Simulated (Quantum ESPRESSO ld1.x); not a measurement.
ld1.x (Quantum ESPRESSO 7.5) input

```
 &input
    zed=86.0,
    iswitch=1,
    rel=1,
    lsd=1,
    dft='PW',
    config='[Ar] 3d10 4s2 4p3 5s0 4d0',
    verbosity='high',
    prefix='ld1',
    max_out_wfc=37,
    file_charge='ld1.rho',
 /
```

Output (excerpt):

```
     Program LD1 v.7.5 starts

     --------------------------- All-electron run ----------------------------

     scalar relativistic calculation

     atomic number is 86.00
     dft =PW   lsd =1 sic =0 latt =0  beta=0.20 tr2=1.0E-14
     Exchange-correlation= PW
                           (   1   4   0   0   0   0   0)
     mesh =2133 r(mesh) =  99.64887 a.u. xmin = -8.00 dx = 0.00800
     1 Ry =  13.60569312 eV, c = 137.03599908

     n l     nl                  e(Ry)          e(Ha)          e(eV)
     1 0     1S 1( 1.00)   -7462.276721926   -3731.138360963-101529.4470774
     2 0     2S 1( 1.00)   -1534.023861162    -767.011930581 -20871.4578983
     2 1     2P 1( 3.00)   -1333.732116781    -666.866058391 -18146.3498892
     3 0     3S 1( 1.00)    -528.330444165    -264.165222083  -7188.3018908
     3 1     3P 1( 3.00)    -471.256606605    -235.628303302  -6411.7727716
     3 2     3D 1( 5.00)    -418.817564122    -209.408782061  -5698.3032520
     4 0     4S 1( 1.00)    -255.879118714    -127.939559357  -3481.4127658
     4 1     4P 1( 3.00)    -234.406239888    -117.203119944  -3189.2593660
     5 0     5S 1( 0.00)    -150.340434886     -75.170217443  -2045.4858210
     4 2     4D 1( 0.00)    -213.597546409    -106.798773204  -2906.1426683
     1 0     1S 2( 1.00)   -7461.961631962   -3730.980815981-101525.1600600
     2 0     2S 2( 1.00)   -1533.830207397    -766.915103699 -20868.8231046
     2 1     2P 2( 3.00)   -1333.472975096    -666.736487548 -18142.8240870
     3 0     3S 2( 1.00)    -528.040557514    -264.020278757  -7184.3577820
     3 1     3P 2( 3.00)    -470.934999419    -235.467499710  -6407.3970830
     3 2     3D 2( 5.00)    -418.526987285    -209.263493642  -5694.3497527
     4 0     4S 2( 1.00)    -254.672265484    -127.336132742  -3464.9926911
     4 1     4P 2( 0.00)    -233.195055356    -116.597527678  -3172.7803610
     5 0     5S 2( 0.00)    -149.743971408     -74.871985704  -2037.3705220
     4 2     4D 2( 0.00)    -212.441625573    -106.220812787  -2890.4155641

     final scf error:  8.9E-15 reached in  19 iterations

     Etot =  -42778.020076 Ry,  -21389.010038 Ha, -582024.613565 eV
     Total magnetization:    3.00 Bohr mag.

     Ekin =   49679.476518 Ry,   24839.738259 Ha,  675923.712019 eV
     Encl =  -99568.141874 Ry,  -49784.070937 Ha,-1354693.583159 eV
     Eh   =    7692.669067 Ry,    3846.334534 Ha,  104664.094626 eV
     Exc  =    -582.023788 Ry,    -291.011894 Ha,   -7918.837051 eV
```

Run on one thread of a shared host, so times are rough (Intel(R) Xeon(R) Processor @ 2.60GHz): 0.56 s of CPU time, 0.81 s wall, 19 iterations on 2133 mesh points.
